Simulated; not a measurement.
C$_{2}$H$_{9}$GeN (`CC[NH][GeH3]`), 13 atoms. The species carries charge 0 and has multiplicity 1. Correlated methods include outer-core shells of Ge, which these sets cover unevenly. Scalar relativity is left out up to krypton. Hardware: A = 2 threads of an AMD EPYC 7R13 on a shared host and a share of an NVIDIA H100 80 GB; B = 2 threads of an AMD EPYC 7R13 on a shared host. Correlated methods freeze the cores. Open-shell runs search over several starts.

Problem. Give the basis size and wall time and peak host memory of each of these runs. RHF-CCSD(T)/def2-TZVPP energy [A]; RKS B3LYP-D4/def2-TZVPP energy and forces [B]; RKS ωB97M-V/def2-QZVPP energy [A]; RHF-CCSD(T)/def2-SVP energy [A]; RKS PBE0-D4/def2-QZVPP energy [A]; RHF-MP2/def2-QZVPP energy [A]; RKS PBE0-D4/def2-TZVP relaxation (7 steps) [A]; UHF-CCSD(T)/def2-TZVPP energy of the cation [A]; UHF-MP2/def2-QZVPP energy of the cation [A]; UKS ωB97X-V/def2-TZVPP energy of the cation [B]; UKS B3LYP-D4/def2-TZVPP energy of the cation [B]; UKS PBE-D4/def2-TZVPP energy of the cation [B]. (Estimate.)

Solution. Computed: Other jobs shared the machine, so times are rough.

```csv
level,job,functions,wall time,peak host memory (GiB)
RKS PBE0-D4/def2-QZVPP,energy [A],530,2.9 s,1.1
RHF-CCSD(T)/def2-SVP,energy [A],119,3.2 s,0.81
RHF-CCSD(T)/def2-TZVPP,energy [A],267,6 s,0.85
RKS ωB97M-V/def2-QZVPP,energy [A],530,6 s,1.2
RHF-MP2/def2-QZVPP,energy [A],530,6.5 s,1.1
UHF-MP2/def2-QZVPP,energy of the cation [A],530,8 s,1.2
RKS B3LYP-D4/def2-TZVPP,energy and forces [B],267,8 s,0.83
UHF-CCSD(T)/def2-TZVPP,energy of the cation [A],267,11 s,0.9
UKS PBE-D4/def2-TZVPP,energy of the cation [B],267,11 s,0.55
UKS B3LYP-D4/def2-TZVPP,energy of the cation [B],267,12 s,0.98
RKS PBE0-D4/def2-TZVP,relaxation (7 steps) [A],195,21 s,0.89
UKS ωB97X-V/def2-TZVPP,energy of the cation [B],267,31 s,1.3
```

B3LYP here is the variant with VWN-RPA as its local correlation; programs differ in this.
